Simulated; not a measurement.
Gas-phase electronic energies from the program, PBE0-D4/def2-TZVP geometries. CCSD(T)/CBS adds triple-zeta CCSD(T) − MP2 to the extrapolated MP2 energy (def2 sets, frozen cores). This one scheme is used for every species. DFT in def2-TZVPP. For Ga, Ge outer-core shells are correlated without core-valence functions, which leaves a few kJ/mol of doubt a bond. Scalar relativity is left out up to krypton. One conformer a species, not always the lowest. Close contacts that the SMILES don't draw, and that count in the energies: Ga···O 2.24 Å in `O[SiH]([GeH3])[CH2][GaH2]`; Ga···O 2.24 Å in `O[SiH2][CH2][GaH2]`.

Consider the cleavage of the Ge–Si bond: `O[SiH]([GeH3])[CH2][GaH2]` + `SS` → `S[S][GeH3]` + `O[SiH2][CH2][GaH2]`.

```tsv
level	ΔE (kJ/mol)
PBE	-26.7
CCSD/def2-SVP	-36.6
MP2/def2-TZVPP	-39.7
HF/def2-QZVPP	-47.4
```

Problem. What does CCSD(T)/CBS give? (Estimate.)

Solution. Computed: -32.2 kJ/mol. The listed levels differ from it by 5.5, -4.4, -7.5, -15.2 kJ/mol.

Largest T1 diagnostic among the species: 0.013.

In def2-TZVPP, CCSD(T) changes the Hartree–Fock value by +14.3 kJ/mol (the triples alone add +0.2 kJ/mol) and MP2 changes it by +7.5 kJ/mol. From BLYP to BHLYP (50 % exact exchange), in def2-TZVPP and without D4, ΔE moves by −6.1 kJ/mol.

CCSD(T)/CBS has its own doubt, a few kJ/mol and more with outer-core shells, so smaller differences from it don't rank the levels.

Wall-clock times of runs on species here: PBE0-D4/def2-TZVP vibrational analysis (4 runs), 11 s to 3.4 min each. They ran on 2 threads of various AMD EPYC, Arm Neoverse and Intel Xeon processors, plus one NVIDIA H100 GPU for 2 of the runs. Shared hosts and GPUs; development build.
